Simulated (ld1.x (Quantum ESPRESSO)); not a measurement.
**PBE TM dataset for Fe (Z = 26), scalar-relativistic all-electron reference.**

Fe, norm-conserving Troullier–Martins (Kleinman–Bylander form), made with ld1.x (Quantum ESPRESSO) 7.5 (PBE, scalar-relativistic). Core [Ne], reference 3s2 3p6 3d6 4s1 4p0 (charge +1). Waves: 3p (bound): rc 1.20 bohr; 3d (bound): rc 1.20 bohr; 3s (bound): rc 0.90 bohr. Local part: the s channel. Core correction: Bessel-smoothed model core inside 0.90 bohr.

Occupied shells without a wave of their own: 4s. They enter only through the test configuration that unscreens the potential, and ld1.x also counts them in the model core charge.

All-electron outer shells of the reference configuration (PBE, scalar-relativistic, ld1.x):

```json
{"shell": "2p", "level (eV)": "-706.87", "outermost node (bohr)": "–", "outermost maximum (bohr)": "0.18"}
{"shell": "3s", "level (eV)": "-102.54", "outermost node (bohr)": "0.33", "outermost maximum (bohr)": "0.70"}
{"shell": "3p", "level (eV)": "-68.58", "outermost node (bohr)": "0.30", "outermost maximum (bohr)": "0.72"}
{"shell": "3d", "level (eV)": "-15.96", "outermost node (bohr)": "–", "outermost maximum (bohr)": "0.71"}
{"shell": "4s", "level (eV)": "-12.33", "outermost node (bohr)": "1.00", "outermost maximum (bohr)": "2.29"}
{"shell": "4p", "level (eV)": "-7.34", "outermost node (bohr)": "1.09", "outermost maximum (bohr)": "2.83"}
```

**Question.** Estimate the cutoffs (Ry, on a coarse ladder) from which the occupation-weighted sum of valence levels, in a spherical-Bessel basis at the reference potential, stays within 10 and 1 mRy of its value at 400 Ry.

**Answer.** 180 Ry and 300 Ry.

**Question.** Does the potential have ghost states?

**Answer.** No extra level below or beside the all-electron valence levels (p, d, s, f tested).

**Question.** Which valence shell sets the plane-wave cutoff?

**Answer.** 3s: its level needs 230 Ry to come within 1 mRy, against 160 Ry for 4s.

**Question.** Tests: 3s2 3p6 3d6 4s2 4p0; 3s2 3p6 3d6 4s0 4p0; 3s2 3p6 3d5 4s0 4p0; 3s2 3p6 3d6.5 4s1.5 4p0; 3s2 3p6 3d6 4s1.5 4p0; 3s2 3p6 3d6 4s0 4p2; 3s2 3p6 3d7 4s1 4p0. Which has the largest error in its energy relative to the reference configuration, and how large is it?

**Answer.** 3s2 3p6 3d5 4s0 4p0, with -453 meV (all-electron minus pseudo) on +50.43 eV.

ld1.x takes every shell without a wave as core, so the model core holds the 4s electrons as well and exchange and correlation see them twice. This cancels in the reference configuration, but the file is broken for other ones, and its errors say nothing about a proper core correction.

The run behind this needed 1.1 s on one thread (processor not recorded).
